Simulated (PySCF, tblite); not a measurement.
Isomers of C4H7N3SSi, one GFN2-xTB conformer each. Single-point energies are computed at PBE0/pcSseg-1 (PySCF, gas phase, no added dispersion term), electronic only.

| SMILES | GFN2-xTB relative energy (kcal/mol) |
| --- | --- |
| C=N[SiH2]c1sncc1N | 28.4 |
| CS[Si@](N)(C#N)CC#N | 47.9 |
| Nc1ccnnc1S[SiH3] | 0.0 |

Conformers: `[CH2:1]=[N:2][SiH2:3][c:4]1[s:5][n:6][cH:7][c:8]1[NH2:9]` with C1–N2–Si3–C4 130°, N2–Si3–C4–S5 -177°; `[CH3:1][S:2][Si@:3]([NH2:4])([C:5]#[N:6])[CH2:7][C:8]#[N:9]` with C1–S2–Si3–N4 74°, S2–Si3–N4–H 164° and -42°, S2–Si3–C7–C8 -167°; `[NH2:1][c:2]1[cH:3][cH:4][n:5][n:6][c:7]1[S:8][SiH3:9]` with N6–C7–S8–Si9 0°.

Task: What does PBE0/pcSseg-1 give for the same structures?

Result: 
| SMILES | PBE0/pcSseg-1 E (Eh) | PBE0/pcSseg-1 (kcal/mol) | GFN2-xTB (kcal/mol) | point group |
| --- | --- | --- | --- | --- |
| CS[Si@](N)(C#N)CC#N | -1007.92439 | 0.0 | 47.9 | C1 |
| Nc1ccnnc1S[SiH3] | -1007.86349 | 38.2 | 0.0 | near Cs |
| C=N[SiH2]c1sncc1N | -1007.85648 | 42.6 | 28.4 | C1 |

GFN2-xTB puts Nc1ccnnc1S[SiH3] lowest instead; measured from each level's own lowest isomer, the values differ by up to 47.9 kcal/mol (CS[Si@](N)(C#N)CC#N: 47.9 against 0.0). As drawn, the lowest has a C≡N group, which the highest lacks; the highest has an aromatic ring and a C=N bond, which the lowest lacks.

Task: Which frontier levels, dipoles and rotational constants go with these structures?

Result: 
| SMILES | HOMO (eV, PBE0/pcSseg-1) | LUMO (eV) | dipole (D) | A, B, C (MHz) |
| --- | --- | --- | --- | --- |
| CS[Si@](N)(C#N)CC#N | -7.63 | -0.97 | 4.42 | 1769, 788.5, 670.6 |
| Nc1ccnnc1S[SiH3] | -6.55 | -1.35 | 5.30 | 1992, 1086, 709.7 |
| C=N[SiH2]c1sncc1N | -6.06 | -1.24 | 4.28 | 2350, 837.5, 631.9 |

Task: What happens when harmonic zero-point energies from GFN2-xTB frequencies are added?

Result: 
```csv
SMILES,ZPE (kcal/mol),electronic (kcal/mol),with ZPE (kcal/mol)
CS[Si@](N)(C#N)CC#N,67.9,0.0,0.0
Nc1ccnnc1S[SiH3],66.7,38.2,37.0
C=N[SiH2]c1sncc1N,66.6,42.6,41.3
```

The zero-point energies span 1.3 kcal/mol. The order is unchanged.

Wall time of the runs with 16 atoms in the input: PBE0/pcSseg-1 NMR shielding in PySCF (3 runs), 57 to 88 s each. They ran on one thread of various Arm Neoverse and Intel Xeon processors. The hosts were shared, so the times are rough.
